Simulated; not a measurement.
Relaxation of ClF₃H₄O₂W (11 atoms, charge 0, multiplicity 1), to a largest force component of 0.03 eV/Å in at most 50 steps.

The calculation used an electronic-structure code, RKS PBE-D4/def2-SVP.

```xyz
11
Properties=species:S:1:pos:R:3
W 0.062 -0.064 0.078
O -0.309 0.157 1.963
H -1.214 -0.020 2.289
O 1.826 -0.190 -0.501
H 2.425 -0.847 -0.900
F -0.049 1.693 -0.528
F -1.857 -0.171 0.101
F 0.154 -1.939 0.306
H -0.423 -0.546 -1.499
Cl 2.259 2.012 2.021
H 1.270 1.482 2.750
```

Task: Where does it end, and by what steps?

Result: It did not converge within its limit. After 49 steps the energy has fallen by 0.754 eV; H5 moved furthest, 2.28 Å. Parted: O4–H5 (0.97 → 1.74 Å), Cl10–H11 (1.34 → 2.16 Å). Joined: O2–H11 (2.21 → 1.00 Å), H5–Cl10 (4.09 → 1.34 Å).

```json
{"step": "0", "energy less start (eV)": "0.0000", "largest force component (eV/Å)": "0.644", "accepted": "yes"}
{"step": "2", "energy less start (eV)": "-0.0365", "largest force component (eV/Å)": "0.943", "accepted": "yes"}
{"step": "4", "energy less start (eV)": "-0.0877", "largest force component (eV/Å)": "0.088", "accepted": "yes"}
{"step": "6", "energy less start (eV)": "-0.0977", "largest force component (eV/Å)": "0.302", "accepted": "yes"}
{"step": "8", "energy less start (eV)": "-0.1060", "largest force component (eV/Å)": "0.114", "accepted": "yes"}
{"step": "10", "energy less start (eV)": "-0.1127", "largest force component (eV/Å)": "0.299", "accepted": "yes"}
{"step": "12", "energy less start (eV)": "-0.1192", "largest force component (eV/Å)": "0.080", "accepted": "yes"}
{"step": "14", "energy less start (eV)": "-0.1231", "largest force component (eV/Å)": "0.101", "accepted": "yes"}
{"step": "16", "energy less start (eV)": "-0.1274", "largest force component (eV/Å)": "0.210", "accepted": "yes"}
{"step": "18", "energy less start (eV)": "-0.1304", "largest force component (eV/Å)": "0.270", "accepted": "yes"}
{"step": "20", "energy less start (eV)": "-0.1393", "largest force component (eV/Å)": "0.418", "accepted": "yes"}
{"step": "22", "energy less start (eV)": "-0.1516", "largest force component (eV/Å)": "0.525", "accepted": "yes"}
{"step": "24", "energy less start (eV)": "-0.1759", "largest force component (eV/Å)": "0.263", "accepted": "yes"}
{"step": "26", "energy less start (eV)": "-0.1964", "largest force component (eV/Å)": "0.206", "accepted": "yes"}
{"step": "28", "energy less start (eV)": "-0.2105", "largest force component (eV/Å)": "0.119", "accepted": "yes"}
{"step": "30", "energy less start (eV)": "-0.2200", "largest force component (eV/Å)": "0.162", "accepted": "yes"}
{"step": "32", "energy less start (eV)": "-0.2290", "largest force component (eV/Å)": "0.087", "accepted": "yes"}
{"step": "34", "energy less start (eV)": "-0.2334", "largest force component (eV/Å)": "0.085", "accepted": "yes"}
{"step": "36", "energy less start (eV)": "-0.2346", "largest force component (eV/Å)": "0.034", "accepted": "yes"}
{"step": "38", "energy less start (eV)": "-0.2364", "largest force component (eV/Å)": "0.062", "accepted": "yes"}
{"step": "40", "energy less start (eV)": "-0.2513", "largest force component (eV/Å)": "0.594", "accepted": "yes"}
{"step": "42", "energy less start (eV)": "-0.4093", "largest force component (eV/Å)": "1.010", "accepted": "yes"}
{"step": "44", "energy less start (eV)": "-0.6411", "largest force component (eV/Å)": "1.149", "accepted": "yes"}
{"step": "46", "energy less start (eV)": "-0.6930", "largest force component (eV/Å)": "0.599", "accepted": "yes"}
{"step": "48", "energy less start (eV)": "-0.6420", "largest force component (eV/Å)": "1.354", "accepted": "no"}
{"step": "49", "energy less start (eV)": "-0.7542", "largest force component (eV/Å)": "0.121", "accepted": "yes"}
```

```xyz
11
Properties=species:S:1:pos:R:3
W -0.185 -0.501 -0.193
O 0.001 0.647 1.821
H -0.726 1.266 2.038
O 1.534 -0.445 0.001
H 2.670 0.485 0.933
F -0.701 1.249 -0.680
F -1.787 -0.813 0.786
F -0.260 -2.337 -0.544
H -0.255 -0.533 -1.899
Cl 2.995 1.422 1.832
H 0.859 1.126 1.986
```

Time of the run: 100 s on 4 threads of Arm Neoverse V2 (shared host), peak memory 0.22 GiB.
